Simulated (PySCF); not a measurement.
## Distorted geometries of PtH2(CO)2

PtH2(CO)2 (singlet). PySCF 2.14.0, RKS BP86, Pt def2-SVP with ECP60, H def2-SVP, C def2-SVP, O def2-SVP; non-relativistic Hamiltonian with scalar-relativistic core potentials where named; density fitting; no spin-orbit coupling. Relaxed geometry:

```xyz
7

Pt    0.1623    0.1623    0.0000
H     1.7699    0.3475    0.0000
H     0.3475    1.7699    0.0000
C    -1.7884    0.4144    0.0000
O    -2.9115    0.6693    0.0000
C     0.4144   -1.7884    0.0000
O     0.6693   -2.9115    0.0000
```

Task: Order these distorted geometries by energy above the relaxed one, lowest first.
A.
```xyz
7

Pt    0.3683    0.0513   -0.0239
H     1.8367    0.3965    0.0982
H     0.5170    1.7404    0.0828
C    -1.9848    0.4395   -0.0919
O    -3.1208    0.7755    0.0544
C     0.2831   -1.6628   -0.0543
O     0.7640   -3.0767   -0.0653
```
B.
```xyz
7

Pt    0.2245    0.1581    0.0631
H     1.7622    0.0393    0.2967
H     0.4176    1.7112    0.0448
C    -1.8073    0.3239   -0.0455
O    -2.9227    0.6441   -0.0547
C     0.2750   -1.5118   -0.0472
O     0.7143   -2.7011   -0.2573
```
C.
```xyz
7

Pt    0.1184    0.3198    0.0515
H     1.7591    0.2058   -0.0710
H     0.2988    1.7324   -0.1984
C    -1.8950    0.4027    0.1259
O    -2.7048    0.7351    0.1410
C     0.2661   -1.5652   -0.0719
O     0.8210   -3.1670    0.0228
```

Result: B (2.18 eV), A (4.53 eV), C (14.68 eV).

Task: Which forces (eV/Å) act in the one that lies 4.53 eV up?

Result: 
```
Pt   -4.55   7.13  -0.06
H     1.45  -0.33   0.14
H     0.54  -0.20  -0.04
C    -3.82   1.33   0.75
O     4.98  -1.47  -0.68
C     5.60 -16.92  -0.22
O    -4.20  10.46   0.11
```
Forces carry noise of the integration grid, about 0.01 to 0.03 eV/Å.

Cost: 4 timed runs behind this (inputs of 7 atoms) took 4 to 32 s of wall time each, on 2 threads of Arm Neoverse V1. The hosts were shared with other jobs.
